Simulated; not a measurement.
Species: Tl. Configuration: [Hg] 6p0.5 7s0.5 (fractional occupations, a model configuration). Calculated with a radial shooting solver on a logarithmic mesh with Libxc functionals: Dirac Kohn-Sham, PBEsol, spin-unpolarised, spherical densities, finite nucleus; open shells fill j = l - 1/2 first; Fermi nuclear charge, rms radius 5.4759 fm.

Spin-orbit splittings of the eigenvalues, e(l+1/2) - e(l-1/2), with zeta = 2 splitting/(2l+1) and mean radii in bohr:

shell  occ.  splitting (eV)  zeta (eV)  <r> j=l-1/2  <r> j=l+1/2
2p        6            2064       1376      0.05590      0.06469
3p        6           458.9      305.9       0.1674       0.1835
3d       10           98.04      39.22       0.1595       0.1644
4p        6           111.7      74.44       0.3932       0.4276
4d       10           20.84      8.334       0.4335       0.4446
4f       14           4.600      1.314       0.4645       0.4711
5p        6           20.29      13.53       0.9415        1.036
5d       10           2.203     0.8814        1.358        1.414
6p      0.5           1.201     0.8007        3.237        3.813

Time and hardware: the run behind this needed 0.22 s (wall time) on one thread (processor not recorded).
